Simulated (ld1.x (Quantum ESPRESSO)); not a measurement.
Building the PAW potential for Pm (PBEsol, scalar-relativistic).

The input file (ld1.x (Quantum ESPRESSO) 7.5):

```
&input
   title='Pm', zed=61., rel=1, dft='PBESOL', iswitch=3,
   config='[Xe] 4f5 5d0 6s2 6p0',
   nld=4, rlderiv=3.35, eminld=-5.0, emaxld=5.0, deld=0.02
 /
 &inputp
   pseudotype=3, lpaw=.true., tm=.true., lloc=-1, rcloc=2.15,
   nlcc=.true., new_core_ps=.true., rcore=0.95,
   which_augfun='PSQ', rmatch_augfun=1.00,
   file_pseudopw='Pm.UPF', file_wfcaegen='ae.wfc', file_wfcncgen='nc.wfc', file_beta='beta', file_chi='chi', file_wfcusgen='us.wfc'
 /
8
5S  1  0   2.00   0.00  2.30  2.45  0.0
6S  2  0   2.00   0.00  2.30  2.45  0.0
5P  2  1   6.00   0.00  2.20  2.30  0.0
6P  3  1   0.00   0.00  2.20  2.30  0.0
5D  3  2   0.00   0.00  2.65  3.10  0.0
5D  3  2   0.00   0.30  2.65  3.10  0.0
4F  4  3   5.00   0.00  1.15  1.45  0.0
4F  4  3   0.00   0.40  1.15  1.45  0.0
 &test
   configts(1)='4f5 5s2 5p6 5d0 6s2 6p0'
 /
```

Command:

```bash
ld1.x < Pm.in > Pm.out
```

Output (shortened: banner, matrices, multipoles, cross overlaps and the repeated all-electron block are left out):

```
Program LD1 v.7.5
     --------------------------- All-electron run ----------------------------

     Pm
     scalar relativistic calculation

     atomic number is 61.00
     dft =PBESOL   lsd =0 sic =0 latt =0  beta=0.20 tr2=1.0E-14
     Exchange-correlation= PBESOL
                           (   1   4  10   8   0   0   0)
     mesh =1259 r(mesh) = 100.89962 a.u. xmin = -7.00 dx = 0.01250
     1 Ry =  13.60569312 eV, c = 137.03599908

     n l     nl                  e(Ry)          e(Ha)          e(eV)
     1 0     1S 1( 2.00)     -3307.7980     -1653.8990    -45004.8849
     2 0     2S 1( 2.00)      -537.8279      -268.9140     -7317.5214
     2 1     2P 1( 6.00)      -480.3455      -240.1727     -6535.4329
     3 0     3S 1( 2.00)      -117.2656       -58.6328     -1595.4799
     3 1     3P 1( 6.00)       -99.2193       -49.6096     -1349.9467
     4 0     4S 1( 2.00)       -23.2987       -11.6493      -316.9948
     4 1     4P 1( 6.00)       -17.3763        -8.6882      -236.4169
     3 2     3D 1(10.00)       -74.4760       -37.2380     -1013.2979
     5 0     5S 1( 2.00)        -3.0796        -1.5398       -41.8998
     5 1     5P 1( 6.00)        -1.6672        -0.8336       -22.6827
     4 2     4D 1(10.00)        -9.0146        -4.5073      -122.6504
     4 3     4F 1( 5.00)        -0.1609        -0.0804        -2.1889
     5 2     5D 1( 0.00)        -0.1337        -0.0668        -1.8190
     6 0     6S 1( 2.00)        -0.2617        -0.1308        -3.5602
     6 1     6P 1( 0.00)        -0.0885        -0.0442        -1.2039

     final scf error:  3.7E-15 reached in  30 iterations

     Etot =  -20033.942865 Ry,  -10016.971433 Ha, -272575.678671 eV

     Ekin =   21368.025949 Ry,   10684.012974 Ha,  290726.803703 eV
     Encl =  -48721.619738 Ry,  -24360.809869 Ha, -662891.406605 eV
     Eh   =    7769.673259 Ry,    3884.836630 Ha,  105711.790028 eV
     Exc  =    -450.022336 Ry,    -225.011168 Ha,   -6122.865797 eV

     normalization and overlap integrals

     s(1S/1S) =  1.000000  <r> =   0.0232  <r2> =    0.0007  r(max) =   0.0148
     s(2S/2S) =  1.000000  <r> =   0.0990  <r2> =    0.0116  r(max) =   0.0843
     s(2P/2P) =  1.000000  <r> =   0.0871  <r2> =    0.0093  r(max) =   0.0673
     s(3S/3S) =  1.000000  <r> =   0.2606  <r2> =    0.0776  r(max) =   0.2379
     s(3P/3P) =  1.000000  <r> =   0.2589  <r2> =    0.0777  r(max) =   0.2350
     s(4S/4S) =  1.000000  <r> =   0.5930  <r2> =    0.3969  r(max) =   0.5497
     s(4P/4P) =  1.000000  <r> =   0.6280  <r2> =    0.4485  r(max) =   0.5779
     s(3D/3D) =  1.000000  <r> =   0.2363  <r2> =    0.0657  r(max) =   0.1924
     s(5S/5S) =  1.000000  <r> =   1.4399  <r2> =    2.3337  r(max) =   1.2861
     s(5P/5P) =  1.000000  <r> =   1.6938  <r2> =    3.2656  r(max) =   1.4574
     s(4D/4D) =  1.000000  <r> =   0.6885  <r2> =    0.5502  r(max) =   0.6000
     s(4F/4F) =  1.000000  <r> =   1.0681  <r2> =    1.6274  r(max) =   0.6387
     s(5D/5D) =  1.000000  <r> =   3.3122  <r2> =   13.7275  r(max) =   2.2015
     s(6S/6S) =  1.000000  <r> =   4.3556  <r2> =   21.5269  r(max) =   3.7215
     s(6P/6P) =  1.000000  <r> =   6.0311  <r2> =   41.8377  r(max) =   4.9611

     ------------------------ End of All-electron run ------------------------

     --------------------- Generating PAW atomic setup --------------------

      Generating local potential from pseudized AE potential:
      Matching radius rcloc =   2.1500

      Local pseudo, rcloc= 2.147 Estimated cut-off energy=     5.44 Ry

      Computing core charge for nlcc:

       r > 0.95 : true rho core
      Core charge pseudized with two Bessel functions
      Integrated core pseudo-charge :  24.13
      Wfc-us  5S rcutus= 2.433  Estimated cut-off energy=     9.44 Ry
      Wfc-us  6S rcutus= 2.433  Estimated cut-off energy=    19.13 Ry
      Wfc-us  5P rcutus= 2.314  Estimated cut-off energy=    15.52 Ry
      Wfc-us  6P rcutus= 2.314  Estimated cut-off energy=    26.42 Ry
      Wfc-us  5D rcutus= 3.124  Estimated cut-off energy=    11.64 Ry
      Wfc-us  5D rcutus= 3.124  Estimated cut-off energy=    13.95 Ry
      Wfc-us  4F rcutus= 1.439  Estimated cut-off energy=    76.22 Ry
      Wfc-us  4F rcutus= 1.439  Estimated cut-off energy=    82.82 Ry

     Required augmentation: PSQ   radius:    1.000000

     Q pseudized with Bessel functions
     Expected ecutrho=     551.9744 due to l1=  2   l2=  3

     Estimated PAW energy = -561.673460 Ryd

     ------------------- End of pseudopotential generation -------------------

     Computing logarithmic derivative in   3.34644
     Computing logarithmic derivative in   3.34644
     Computing the partial wave expansion
     R is outside the sphere for l=    0 j= 0.00
     R is outside the sphere for l=    0 j= 0.00
     R is outside the sphere for l=    1 j= 0.00
     R is outside the sphere for l=    1 j= 0.00
     R is outside the sphere for l=    2 j= 0.00
     R is outside the sphere for l=    2 j= 0.00
     R is outside the sphere for l=    3 j= 0.00
     R is outside the sphere for l=    3 j= 0.00

     ---------------------- Testing the pseudopotential ----------------------

     Pm
     scalar relativistic calculation

     atomic number is 61.00   valence charge is 15.00
     dft = SLA  PW   PSX  PSC   lsd =0 sic =0 latt =0  beta=0.20 tr2=1.0E-14
     mesh =1259 r(mesh) = 100.89962 xmin = -7.00 dx = 0.01250

     n l     nl             e AE (Ry)        e PS (Ry)    De AE-PS (Ry)
     4 3     4F   1( 5.00)       -0.16088       -0.16095        0.00007
     1 0     5S   1( 2.00)       -3.07958       -3.07964        0.00006
     2 1     5P   1( 6.00)       -1.66715       -1.66720        0.00005
     3 2     5D   1( 0.00)       -0.13369       -0.13373        0.00003
     2 0     6S   1( 2.00)       -0.26167       -0.26169        0.00002
     3 1     6P   1( 0.00)       -0.08849       -0.08851        0.00002

     eps = 6.0E-15  iter =  6

     Etot =  -20033.942865 Ry,  -10016.971433 Ha, -272575.678671 eV
     Etotps =  -561.673468 Ry,    -280.836734 Ha,   -7641.956838 eV

     Ekin =     266.502861 Ry,     133.251431 Ha,    3625.956146 eV
     Encl =    -501.730569 Ry,    -250.865285 Ha,   -6826.392158 eV
     Ehrt =     123.576493 Ry,      61.788247 Ha,    1681.343847 eV
     Ecxc =    -450.022253 Ry,    -225.011127 Ha,   -6122.864674 eV
     (Ecc =     -77.825423 Ry,     -38.912712 Ha,   -1058.868826 eV)

     ---------------------- End of pseudopotential test ----------------------
```

Generation and configuration tests took about 2.2 s on one core of a shared server CPU.

Transferability test of the new file with ld1.x, input:

```
&input
   title='Pm', zed=61., rel=1, dft='PBESOL', iswitch=2,
   config='[Xe] 4f5 5d0 6s2 6p0'
 /
 &test
   file_pseudo='Pm.UPF', nconf=8,
   configts(1)='4f5 5s2 5p6 5d0 6s2 6p0',
   configts(2)='4f5 5s2 5p6 5d0 6s1 6p0',
   configts(3)='4f5 5s2 5p6 5d0 6s0 6p0',
   configts(4)='4f4 5s2 5p6 5d0 6s0 6p0',
   configts(5)='4f4 5s2 5p6 5d0 6s2 6p0',
   configts(6)='4f5 5s2 5p5 5d0 6s2 6p0',
   configts(7)='4f5 5s2 5p6 5d1 6s0 6p0',
   configts(8)='4f5 5s2 5p6 5d0 6s1 6p1'
 /
```

```bash
ld1.x < Pm.test.in > Pm.test.out
```

Pseudopotential blocks of its output, shortened (energy terms left out; the distinct warnings before each block abridged to one line each):

```
     ---------------------- Testing the pseudopotential ----------------------

     n l     nl             e AE (Ry)        e PS (Ry)    De AE-PS (Ry)
     4 3     4F   1( 5.00)       -0.16088       -0.16095        0.00007
     1 0     5S   1( 2.00)       -3.07958       -3.07964        0.00006
     2 1     5P   1( 6.00)       -1.66715       -1.66720        0.00005
     3 2     5D   1( 0.00)       -0.13369       -0.13373        0.00003
     2 0     6S   1( 2.00)       -0.26167       -0.26169        0.00002
     3 1     6P   1( 0.00)       -0.08849       -0.08851        0.00002

     eps = 5.8E-15  iter =  6

     Etot =  -20033.942866 Ry,  -10016.971433 Ha, -272575.678672 eV
     Etotps =  -561.673468 Ry,    -280.836734 Ha,   -7641.956839 eV

     ---------------------- End of pseudopotential test ----------------------

          ---------------------- Testing the pseudopotential ----------------------

     n l     nl             e AE (Ry)        e PS (Ry)    De AE-PS (Ry)
     4 3     4F   1( 5.00)       -0.60282       -0.60246       -0.00036
     1 0     5S   1( 2.00)       -3.52678       -3.52688        0.00010
     2 1     5P   1( 6.00)       -2.11321       -2.11331        0.00010
     3 2     5D   1( 0.00)       -0.53494       -0.53499        0.00005
     2 0     6S   1( 1.00)       -0.61061       -0.61063        0.00002
     3 1     6P   1( 0.00)       -0.38535       -0.38536        0.00001

     eps = 5.9E-15  iter =  9

     Etot =  -20033.509903 Ry,  -10016.754951 Ha, -272569.787911 eV
     Etotps =  -561.240313 Ry,    -280.620157 Ha,   -7636.063468 eV
     dEtot_ae =       0.432963 Ry
     dEtot_ps =       0.433155 Ry,   Delta E=      -0.000192 Ry

     ---------------------- End of pseudopotential test ----------------------

          ---------------------- Testing the pseudopotential ----------------------

     n l     nl             e AE (Ry)        e PS (Ry)    De AE-PS (Ry)
     4 3     4F   1( 5.00)       -1.11842       -1.11753       -0.00089
     1 0     5S   1( 2.00)       -4.04851       -4.04870        0.00019
     2 1     5P   1( 6.00)       -2.63052       -2.63072        0.00020
     3 2     5D   1( 0.00)       -0.99548       -0.99561        0.00013
     2 0     6S   1( 0.00)       -0.98657       -0.98663        0.00006
     3 1     6P   1( 0.00)       -0.70339       -0.70344        0.00005

     eps = 1.5E-15  iter = 11

     Etot =  -20032.713119 Ry,  -10016.356560 Ha, -272558.947124 eV
     Etotps =  -560.443230 Ry,    -280.221615 Ha,   -7625.218596 eV
     dEtot_ae =       1.229746 Ry
     dEtot_ps =       1.230238 Ry,   Delta E=      -0.000492 Ry

     ---------------------- End of pseudopotential test ----------------------

          Warning: n=4, l=3 expected 0 nodes, found 1
     ---------------------- Testing the pseudopotential ----------------------

     n l     nl             e AE (Ry)        e PS (Ry)    De AE-PS (Ry)
     4 3     4F   1( 4.00)       -2.33017       -2.34552        0.01536  !
     1 0     5S   1( 2.00)       -5.09507       -5.09594        0.00087
     2 1     5P   1( 6.00)       -3.60648       -3.60655        0.00007
     3 2     5D   1( 0.00)       -1.78275       -1.78284        0.00009
     2 0     6S   1( 0.00)       -1.57768       -1.57831        0.00063
     3 1     6P   1( 0.00)       -1.21223       -1.21180       -0.00043

     eps = 9.0E-15  iter = 14

     Etot =  -20031.005277 Ry,  -10015.502639 Ha, -272535.710750 eV
     Etotps =  -558.732112 Ry,    -279.366056 Ha,   -7601.937648 eV
     dEtot_ae =       2.937588 Ry
     dEtot_ps =       2.941356 Ry,   Delta E=      -0.003768 Ry

     ---------------------- End of pseudopotential test ----------------------

          ---------------------- Testing the pseudopotential ----------------------

     n l     nl             e AE (Ry)        e PS (Ry)    De AE-PS (Ry)
     4 3     4F   1( 4.00)       -1.17475       -1.18732        0.01257  !
     1 0     5S   1( 2.00)       -3.94540       -3.94509       -0.00031
     2 1     5P   1( 6.00)       -2.47047       -2.46978       -0.00069
     3 2     5D   1( 0.00)       -0.74022       -0.73999       -0.00023
     2 0     6S   1( 2.00)       -0.72467       -0.72475        0.00008
     3 1     6P   1( 0.00)       -0.46064       -0.46047       -0.00017

     eps = 2.7E-15  iter = 13

     Etot =  -20033.298064 Ry,  -10016.649032 Ha, -272566.905707 eV
     Etotps =  -561.026003 Ry,    -280.513001 Ha,   -7633.147629 eV
     dEtot_ae =       0.644801 Ry
     dEtot_ps =       0.647465 Ry,   Delta E=      -0.002664 Ry

     ---------------------- End of pseudopotential test ----------------------

          ---------------------- Testing the pseudopotential ----------------------

     n l     nl             e AE (Ry)        e PS (Ry)    De AE-PS (Ry)
     4 3     4F   1( 5.00)       -0.94010       -0.93805       -0.00205
     1 0     5S   1( 2.00)       -3.85001       -3.85047        0.00046
     2 1     5P   1( 5.00)       -2.40437       -2.40481        0.00044
     3 2     5D   1( 0.00)       -0.72209       -0.72227        0.00018
     2 0     6S   1( 2.00)       -0.72085       -0.72090        0.00005
     3 1     6P   1( 0.00)       -0.45838       -0.45840        0.00002

     eps = 4.8E-15  iter = 13

     Etot =  -20031.919045 Ry,  -10015.959523 Ha, -272548.143195 eV
     Etotps =  -559.647585 Ry,    -279.823792 Ha,   -7614.393295 eV
     dEtot_ae =       2.023820 Ry
     dEtot_ps =       2.025883 Ry,   Delta E=      -0.002063 Ry

     ---------------------- End of pseudopotential test ----------------------

          ---------------------- Testing the pseudopotential ----------------------

     n l     nl             e AE (Ry)        e PS (Ry)    De AE-PS (Ry)
     4 3     4F   1( 5.00)       -0.47138       -0.47165        0.00027
     1 0     5S   1( 2.00)       -3.38831       -3.38821       -0.00010
     2 1     5P   1( 6.00)       -1.98326       -1.98317       -0.00009
     3 2     5D   1( 1.00)       -0.44339       -0.44337       -0.00002
     2 0     6S   1( 0.00)       -0.54321       -0.54321       -0.00001
     3 1     6P   1( 0.00)       -0.33391       -0.33391       -0.00000

     eps = 2.9E-15  iter = 11

     Etot =  -20033.421830 Ry,  -10016.710915 Ha, -272568.589618 eV
     Etotps =  -561.152171 Ry,    -280.576086 Ha,   -7634.864241 eV
     dEtot_ae =       0.521036 Ry
     dEtot_ps =       0.521296 Ry,   Delta E=      -0.000261 Ry

     ---------------------- End of pseudopotential test ----------------------

          ---------------------- Testing the pseudopotential ----------------------

     n l     nl             e AE (Ry)        e PS (Ry)    De AE-PS (Ry)
     4 3     4F   1( 5.00)       -0.25162       -0.25142       -0.00020
     1 0     5S   1( 2.00)       -3.17417       -3.17425        0.00008
     2 1     5P   1( 6.00)       -1.76060       -1.76068        0.00008
     3 2     5D   1( 0.00)       -0.20251       -0.20255        0.00004
     2 0     6S   1( 1.00)       -0.31148       -0.31150        0.00002
     3 1     6P   1( 1.00)       -0.13092       -0.13093        0.00001

     eps = 4.0E-15  iter = 11

     Etot =  -20033.766071 Ry,  -10016.883036 Ha, -272573.273264 eV
     Etotps =  -561.496594 Ry,    -280.748297 Ha,   -7639.550354 eV
     dEtot_ae =       0.176794 Ry
     dEtot_ps =       0.176873 Ry,   Delta E=      -0.000079 Ry

     ---------------------- End of pseudopotential test ----------------------
```
